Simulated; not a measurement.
Input (SVWN5/def2-TZVPD):

Input:
```yaml
crystal:
  periodic: [false, false, false]
  atoms:
    - {symbol: Sc, position_ang: [-0.30994329, 0.07106844, 0.42106332]}
    - {symbol: F, position_ang: [-1.47632638, -1.06257391, -0.25697906]}
    - {symbol: F, position_ang: [0.63434471, 1.20892081, -0.83371197]}
    - {symbol: F, position_ang: [1.56518269, -0.31217326, 0.10820995]}
basis:
  gaussian:
    orbitals: def2-TZVPD
hamiltonian:
  xc: {name: SVWN5}
total_charge: 1
magnetization: {spin_polarized: true, initial_magnetization: 1}
output: {forces: true}
```

Output:

```
Functional definition: SVWN5
integrals: 0.09 GiB planned
1062 factors; their error is unknown
mean field: 0.72 GiB planned
mean field evaluation 1: about -28728.5869 eV, gradient 7.6e1 eV
mean field evaluation 2: about -28112.7631 eV, gradient 4.0e2 eV
mean field evaluation 4: about -28744.2472 eV, gradient 1.3e1 eV
mean field evaluation 8: about -28744.8483 eV, gradient 5.6e-2 eV
mean field evaluation 16: about -28744.8408 eV, gradient 8.5e-5 eV
mean field evaluation 32: about -28742.8038 eV, gradient 1.1e-4 eV
mean field evaluation 64: about -28734.2607 eV, gradient 4.2e1 eV
mean field -28744.84080546 eV, -1056.3534156479 hartree, gradient 1.6e-5 eV, S^2 0.753981; 6 other end points of the search recorded, 0 dependent functions left out
the calculation of the forces begins
reference -28744.84085989 eV, -1056.3534176479 hartree; 24, 23 occupied and 144, 145 virtual orbitals, 1062 factors
Total energy: -28744.84085989 eV, -1056.3534176479 hartree
Atom 0 at    -0.309943     0.071068     0.421063 Å, force     0.259515    -0.150911    -0.500166 eV/Å
Atom 1 at    -1.476326    -1.062574    -0.256979 Å, force     0.426936     0.371002     0.177214 eV/Å
Atom 2 at     0.634345     1.208921    -0.833712 Å, force    -0.142567    -0.437943     0.364523 eV/Å
Atom 3 at     1.565183    -0.312173     0.108210 Å, force    -0.543884     0.217852    -0.041571 eV/Å
Dipole moment:    -0.391545     0.369230     0.983201 e Å
```

The spin state was set by rule; other spins were not relaxed.
